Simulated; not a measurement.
The numbers below are computed, except where a source is named.
Tc+, configuration [Kr] 4d4.75 5s1 6s0.25 (fractional occupations, a model configuration).

Code: a radial shooting solver on a logarithmic mesh with Libxc functionals. Model: scalar-relativistic Kohn-Sham, BLYP, spin-polarised, spherical densities, point nucleus; open shells are filled with parallel spins first (spin-orbit coupling, left out, can overturn this in heavy ions).

Energy parts (Ry):
| part | energy |
|---|---|
| total | -8571.79490 |
| kinetic | 8851.62231 |
| electron-nucleus | -20629.14859 |
| Hartree | 3463.08303 |
| exchange-correlation | -257.35165 |

Orbitals (lengths in bohr, moments of r in powers of bohr; r(max) is where P^2 peaks):
orbital  occ.  eigenvalue (Ry)      <r^4>      <r>   <1/r>   r(max)
1s up       1        -1534.771  6.518e-06  0.03428   44.71  0.02228
1s down     1        -1534.769  6.517e-06  0.03428   44.71  0.02228
2s up       1        -219.5538   0.001197   0.1496   10.08   0.1262
2s down     1        -219.5075   0.001197   0.1496   10.09   0.1262
2p up       3        -196.5862  0.0008575   0.1304   9.794   0.1008
2p down     3        -196.5509  0.0008572   0.1303   9.795   0.1008
3s up       1        -38.77313    0.06048   0.4156   3.479   0.3723
3s down     1        -38.74672    0.06037   0.4155   3.479   0.3724
3p up       3        -31.23942    0.06631   0.4165   3.311   0.3656
3p down     3        -31.20985    0.06612   0.4164   3.311   0.3657
3d up       5        -19.04587    0.07049   0.3992   3.082   0.3111
3d down     5        -19.00174    0.07004   0.3990   3.082   0.3114
4s up       1         -6.15046      2.429    1.058   1.291   0.9500
4s down     1         -5.92597      2.398    1.053   1.300   0.9455
4p up       3         -4.09218      3.907    1.171   1.150    1.024
4p down     3         -3.85409      3.903    1.168   1.156    1.018
4d up    4.75         -1.22630      19.64    1.633  0.8172    1.264
4d down     0         -0.99285      23.88    1.682  0.8023    1.263
5s up       1         -0.95805      139.8    2.910  0.4421    2.546
6s up    0.25         -0.29001       4799    7.229  0.1755    6.704

The highest occupied level is 6s up at -3.946 eV. The configuration is held as typed, so some empty levels lie below it. The density falls to 0.001 e/bohr^3 at r = 4.12 bohr. Spin moment in Bohr magnetons: 6. Summed over all electrons, <r^2> = 54.96 bohr^2, which gives a Langevin (diamagnetic) susceptibility term of -43.5 x 10^-6 cm^3/mol.

Run time: the calculation behind this took 0.24 s (wall time) on one thread (processor not recorded).
